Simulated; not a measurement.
Consider the redistribution: `C=N[Si](N)(O)F` + `[CH3][SnH2][F]` → `N[Si](O)(F)F` + `C=[N][SnH2][CH3]`.

Calculated with an electronic-structure code (gas phase, PBE0-D4/def2-TZVP geometries, no zero-point term in ΔE). CBS: MP2 limit from def2 TZ/QZ plus the TZ coupled-cluster correction, frozen cores. DFT in def2-TZVPP. B3LYP here is the variant with VWN-RPA as its local correlation; programs differ in this. Elements past krypton have def2 core potentials. For Sn outer-core shells are correlated without core-valence functions, which leaves a few kJ/mol of doubt a bond. One conformer a species, not always the lowest.

`C=N[Si](N)(O)F`:

Z-matrix (Å, degrees):
```
Si
N 1 1.721
O 1 1.626 2 104.3
N 1 1.695 2 114.1 3 122.9
F 1 1.601 2 111.1 3 -119.5
C 2 1.257 1 126.4 3 115.5
H 3 0.958 1 116.4 2 168.0
H 4 1.006 1 119.9 2 95.9
H 4 1.006 1 120.9 2 -51.6
H 6 1.100 2 124.2 1 -1.4
H 6 1.097 2 120.3 1 178.6
```

`[CH3][SnH2][F]`:

Cartesian coordinates in Å:
```
C -0.103 0.030 1.160
Sn 0.219 -0.084 -0.936
F -1.398 0.637 -1.707
H -0.243 1.071 1.449
H -0.996 -0.538 1.418
H 0.752 -0.380 1.698
H 0.313 -1.670 -1.557
H 1.457 0.933 -1.524
```

`N[Si](O)(F)F`:

Z-matrix (Å, degrees):
```
Si
O 1 1.619
F 1 1.581 2 104.1
N 1 1.686 2 112.4 3 125.7
F 1 1.584 2 112.9 3 -114.3
H 2 0.958 1 117.2 3 -175.6
H 4 1.006 1 121.2 2 -53.5
H 4 1.006 1 120.5 2 156.7
```

`C=[N][SnH2][CH3]`:

Cartesian coordinates in Å:
```
C 1.557 -0.826 1.595
N 0.391 -0.385 1.435
Sn -0.516 -0.564 -0.404
C -1.021 1.413 -1.019
H 2.167 -1.330 0.824
H 2.050 -0.722 2.573
H 0.602 -1.324 -1.468
H -1.904 -1.534 -0.176
H -1.638 1.881 -0.251
H -0.113 2.000 -1.153
H -1.575 1.391 -1.957
```

| level | ΔE (kJ/mol) | difference from CCSD(T)/CBS |
| --- | --- | --- |
| PBE-D4 | -30.9 | 11.5 |
| r2SCAN-D4 | -35.0 | 7.4 |
| PBE0-D4 | -34.6 | 7.8 |
| B3LYP-D4 | -32.4 | 10.0 |
| ωB97X-V | -31.8 | 10.6 |
| ωB97M-V | -34.4 | 8.0 |
| B2PLYP | -38.7 | 3.7 |
| PBE | -31.4 | 11.0 |
| r2SCAN | -35.2 | 7.2 |
| PBE0 | -35.0 | 7.4 |
| B3LYP | -33.0 | 9.4 |
| HF/def2-TZVPP | -36.8 | 5.6 |
| MP2/def2-TZVPP | -49.6 | -7.2 |
| SCS-MP2/def2-TZVPP | -46.2 | -3.8 |
| CCSD/def2-TZVPP | -46.3 | -3.9 |
| CCSD(T)/def2-TZVPP | -47.2 | -4.8 |
| HF/def2-QZVPP | -35.9 | 6.5 |
| MP2/def2-QZVPP | -46.5 | -4.1 |
| SCS-MP2/def2-QZVPP | -43.3 | -0.9 |
| HF/CBS(def2) | -35.8 | 6.6 |
| MP2/CBS(def2) | -44.8 | -2.4 |
| CCSD/CBS(def2) | -41.5 | 0.9 |
| CCSD(T)/CBS | -42.4 | 0 |

Largest T1 diagnostic among the species: 0.013.

In def2-TZVPP, CCSD(T) changes the Hartree–Fock value by −10.4 kJ/mol (the triples alone add −0.9 kJ/mol) and MP2 changes it by −12.8 kJ/mol. From PBE to PBE0 (25 % exact exchange), in def2-TZVPP and without D4, ΔE moves by −3.7 kJ/mol.

CCSD(T)/CBS has its own doubt, a few kJ/mol and more with outer-core shells, so smaller differences from it don't rank the levels.

Wall times of runs on species here (8 to 11 atoms): PBE-D4/def2-TZVPP single point (4 runs), 2 to 2.5 s each; B3LYP-D4/def2-TZVPP single point (4 runs), 3.2 to 4.8 s each; wB97X-V/def2-TZVPP single point (4 runs), 5.5 to 7.5 s each; wB97M-V/def2-TZVPP single point (4 runs), 8 to 11 s each; PBE0-D4/def2-TZVP relaxation (4 runs), 16 to 55 s each; CCSD(T)/def2-TZVPP single point (4 runs), 64 s to 4.3 min each. They ran on 2 to 4 threads of Arm Neoverse V2 (where recorded). Some hosts were shared with other jobs. The program was a development build.
